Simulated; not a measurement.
Reactions of ClGaH₂O, SMILES `[OH][GaH][Cl]`.

Gas-phase electronic energies from the program, PBE0-D4/def2-TZVP geometries. CBS: MP2 limit from def2 TZ/QZ plus the TZ coupled-cluster correction, frozen cores. This one scheme is used for every species, atoms too. Functionals use def2-TZVPP. Open shells (•) are unrestricted, without spin–orbit coupling. Bonds to Br, Ga, Se are less sure, by a few kJ/mol each and by 10 to 20 or more in all where they break to atoms, as the def2 sets lack core-valence functions. Scalar relativity is left out up to krypton. One conformer a species, not always the lowest.

| reaction | PBE0-D4 (kJ/mol) | CCSD(T)/CBS(def2) (kJ/mol) |
| --- | --- | --- |
| `[OH][GaH][Cl]` + H₂ → `[Cl][GaH2]` + H₂O | 42 | 48 |
| `[OH][GaH][Cl]` + H• → `[O][GaH][Cl]`• + H₂ | 69 | 73 |
| `[OH][GaH][Cl]` + HBr → `[Cl][GaH][Br]` + H₂O | -69 | -65 |
| `[OH][GaH][Cl]` + `C=NC` → `C=N[CH2][GaH][OH]` + HCl | 136 | 133 |
| `[OH][GaH][Cl]` → H• + `[O][GaH][Cl]`• | 506 | 533 |
| `[OH][GaH][Cl]` + `[SiH3]`• → `[OH][Ga][Cl]`• + SiH₄ | -45 | -41 |
| `[OH][GaH][Cl]` + H–F → `[OH][GaH][F]` + HCl | 42 | 41 |
| `[OH][GaH][Cl]` + HCl → `[Cl][GaH][Cl]` + H₂O | -58 | -54 |
| `[OH][GaH][Cl]` + H₂Se → `[OH][GaH][SeH]` + HCl | 18 | 17 |
| `[OH][GaH][Cl]` → `[Cl][GaH]`• + `[OH]`• | 443 | 476 |

Largest T1 diagnostic: 0.015, for `[OH][Ga][Cl]`•.

Wall times of runs on species here (2 to 11 atoms): PBE0-D4/def2-TZVPP single point (20 runs), 0.05 to 8.5 s each; PBE0-D4/def2-TZVP vibrational analysis (19 runs), 0.15 s to 2.3 min each. They ran on 2 to 4 threads of various AMD EPYC and Arm Neoverse processors (where recorded). Some hosts were shared, and the program was a development build.
